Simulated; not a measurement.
Isolated molecules relaxed with PBE0-D4/def2-TZVP; ΔE leaves out vibrations. CCSD(T)/CBS adds triple-zeta CCSD(T) − MP2 to the extrapolated MP2 energy (def2 sets, frozen cores). This one scheme is used for every species. Functionals use def2-TZVPP. B3LYP here is the variant with VWN-RPA as its local correlation; programs differ in this. For Br outer-core shells are correlated without core-valence functions, which leaves a few kJ/mol of doubt a bond. Scalar relativity is left out up to krypton. Each species was taken in one conformer, which may not be the lowest.

Consider the substitution at a C–Cl bond: `BCC(F)Cl` + HBr → `BCC(F)Br` + HCl.

```
             level  ΔE (kJ/mol)  difference from CCSD(T)/CBS
            PBE-D4         -2.5                          0.9
         r2SCAN-D4         -1.7                          1.7
           PBE0-D4         -1.3                          2.1
          B3LYP-D4         -2.4                          1.0
           ωB97X-V          0.3                          3.7
           ωB97M-V         -0.3                          3.1
            B2PLYP         -2.2                          1.2
               PBE         -1.6                          1.8
            r2SCAN         -1.5                          1.9
     HF/def2-TZVPP          2.4                          5.8
   CCSD/def2-TZVPP         -3.4                          0.0
CCSD(T)/def2-TZVPP         -4.0                         -0.6
     HF/def2-QZVPP          2.7                          6.1
      HF/CBS(def2)          2.8                          6.2
     MP2/CBS(def2)         -5.1                         -1.7
    CCSD/CBS(def2)         -2.8                          0.6
       CCSD(T)/CBS         -3.4                            0
```

Largest T1 diagnostic among the species: 0.010.

In def2-TZVPP, CCSD(T) changes the Hartree–Fock value by −6.4 kJ/mol (the triples alone add −0.6 kJ/mol) and MP2 changes it by −8.1 kJ/mol.

CCSD(T)/CBS has its own doubt, a few kJ/mol and more with outer-core shells, so smaller differences from it don't rank the levels.

Wall-clock times of runs on species here (2 to 10 atoms): B97M-V/def2-TZVPP single point (2 runs), 0.7 to 1.4 s each on 2 threads; PBE0-D4/def2-TZVPP single point (4 runs), 0.2 to 2.7 s each on 2 to 4 threads; PBE0-D4/def2-TZVP vibrational analysis (2 runs), 1.5 to 3.5 s each on 2 threads; wB97X-V/def2-TZVPP single point (4 runs), 0.6 to 7 s each on 2 to 4 threads; PBE0-D4/def2-TZVP relaxation (4 runs), 0.65 to 47 s each on 2 to 4 threads; CCSD(T)/def2-TZVPP single point (4 runs), 0.25 s to 3.4 min each on 2 to 4 threads. They ran on various AMD EPYC and Arm Neoverse processors (where recorded). Some hosts were shared, so the times are rough. The program was a development build.
